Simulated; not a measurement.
Question: Isoelectronic series with 10 electrons, each ion in its NIST ground configuration. Calculated with a radial shooting solver on a logarithmic mesh with Libxc functionals: Dirac Kohn-Sham, PBE, spin-unpolarised, spherical densities, finite nucleus; Fermi nuclear charge, rms radius of each element as measured or else 0.836 A^(1/3) + 0.57 fm. Total energies (hartree) and orbital eigenvalues (eV):

| ion | configuration | E (hartree) | 2p3/2 | 2p1/2 |
|---|---|---|---|---|
| Ce48+ | [Ne] | -6496.8377 | -8909.507 | -9375.466 |
| Dy56+ | [Ne] | -8606.5390 | -11957.26 | -12789.84 |
| Pb72+ | [Ne] | -13942.2463 | -19449.58 | -21717.78 |
| Th80+ | [Ne] | -17262.4604 | -23912.86 | -27463.83 |
| Cf88+ | [Ne] | -21113.5117 | -28868.82 | -34307.57 |
| Sg96+ | [Ne] | -25605.9643 | -34330.06 | -42550.79 |

Estimate the row of W64+ ([Ne]).

Answer: E (hartree) -11075.0079; 2p3/2 -15467.71; 2p1/2 -16871.69.

Time and hardware: 7 timed runs behind this took 0.03 s of wall time each, on one thread (processor not recorded).
